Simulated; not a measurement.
Values are calculated unless marked as measured or tabulated.
All-electron atom: Ds in [Rn] 5f14 6d9 7s1 (a chosen configuration; the ground configuration is not known). Code: a radial shooting solver on a logarithmic mesh with Libxc functionals. Model: Dirac Kohn-Sham, OLYP, spin-unpolarised, spherical densities, finite nucleus; open shells fill j = l - 1/2 first; Fermi nuclear charge, rms radius 6.05 fm (estimated from 0.836 A^(1/3) + 0.57 fm).

Spin-orbit splittings of the eigenvalues, e(l+1/2) - e(l-1/2), with zeta = 2 splitting/(2l+1) and mean radii in bohr:

shell  occ.  splitting (eV)  zeta (eV)  <r> j=l-1/2  <r> j=l+1/2
2p        6            9781       6521      0.03253      0.04556
3p        6            2355       1570       0.1021       0.1253
3d       10           412.3      164.9       0.1068       0.1132
4p        6           666.1      444.1       0.2323       0.2750
4d       10           109.8      43.93       0.2665       0.2780
4f       14           32.09      9.169       0.2575       0.2628
5p        6           187.9      125.3       0.4787       0.5637
5d       10           26.91      10.77       0.5991       0.6252
5f       14           5.387      1.539       0.7435       0.7621
6p        6           36.65      24.43        1.051        1.297
6d        9           2.444     0.9774        1.828        2.024

Cost: the calculation behind this took 0.22 s of wall time on one thread (processor not recorded).
